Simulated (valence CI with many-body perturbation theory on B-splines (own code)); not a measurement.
**Which ion has this spectrum?**

A relativistic CI+MBPT calculation for an atom or ion with 21 electrons gives these levels (eV):

```tsv
J	Parity	E	g
3/2	even	0.00	0.75
5/2	even	156.73	1.05
3/2	even	164.21	1.14
9/2	even	167.90	1.02
7/2	even	169.21	1.02
1/2	even	170.97	1.76
5/2	even	202.02	1.19
7/2	even	323.66	1.13
9/2	even	329.48	1.12
3/2	even	336.70	1.08
1/2	even	340.37	1.54
11/2	even	340.53	1.07
5/2	even	341.19	1.32
7/2	even	352.74	1.07
```

The energies are calculated, and their last digits are not significant.

Question: Which is it?
A. Th69+
B. At64+
C. Rn65+
D. Ra67+

Answer: D. Ra67+, ground level (3d3/2^3) J=3/2.

Timing: the run behind this took 13 s of wall time on one thread of Intel Xeon at 2.3 GHz. The host was shared, so the time is rough.
